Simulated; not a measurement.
Ionisation ladder of krypton, from Kr V to Kr XV. Each ion is in the ground configuration listed by NIST, and IE = E(next ion) - E(this ion). All-electron calculation, scalar-relativistic Kohn-Sham, r2SCAN, spin-unpolarised, spherical densities, finite nucleus; meta-GGA in the generalised Kohn-Sham scheme; Fermi nuclear charge, rms radius 4.1884 fm. Program: a radial shooting solver on a logarithmic mesh with Libxc functionals.

species      configuration  E (hartree)  IE, Delta-SCF (eV)  <r> HOMO (bohr)  IE, NIST (eV)       kind  error (eV)
Kr V     [Ar] 3d10 4s2 4p2  -2786.03236              63.329             1.60           64.7  semi-emp.      -1.361
Kr VI    [Ar] 3d10 4s2 4p1  -2783.70506              77.052             1.54           78.5  semi-emp.      -1.438
Kr VII       [Ar] 3d10 4s2  -2780.87344              110.23             1.37         109.13     theory        +1.1
Kr VIII      [Ar] 3d10 4s1  -2776.82243              125.24             1.33         125.80       exp.        -0.6
Kr IX            [Ar] 3d10  -2772.21977              234.90            0.540            233  semi-emp.        +1.9
Kr X              [Ar] 3d9  -2763.58734              272.98            0.525            268     theory        +5.0
Kr XI             [Ar] 3d8  -2753.55547              312.85            0.510            308     theory        +4.9
Kr XII            [Ar] 3d7  -2742.05842              354.45            0.497            350     theory        +4.4
Kr XIII           [Ar] 3d6  -2729.03267              397.72            0.485            391     theory        +6.7
Kr XIV            [Ar] 3d5  -2714.41660              442.63            0.473            446     theory        -3.4
Kr XV             [Ar] 3d4  -2698.15035              489.12            0.462            492     theory        -2.9

Reference values: NIST Atomic Spectra Database (exp. = measured, semi-emp. = semi-empirical, theory = theoretical value adopted there). Errors are taken from the NIST values before rounding. The ionisation energy per charge of the ion left behind rises most, in proportion, at Kr IX ([Ar] 3d10), from 15.656 to 26.100 eV. Against the entries that are not theoretical the mean signed error is -0.9 % and the largest -2.1 %. Spin polarisation and multiplet splitting are left out, so open shells lie too high by an amount that depends on their filling.

Beside tabulated values, note that spin-unpolarised runs miss the spin-polarisation part of the exchange energy of open shells.

Cost: 12 timed runs behind this needed 0.08 to 5.2 s of wall time each (median 0.1 s), on one thread (processor not recorded).
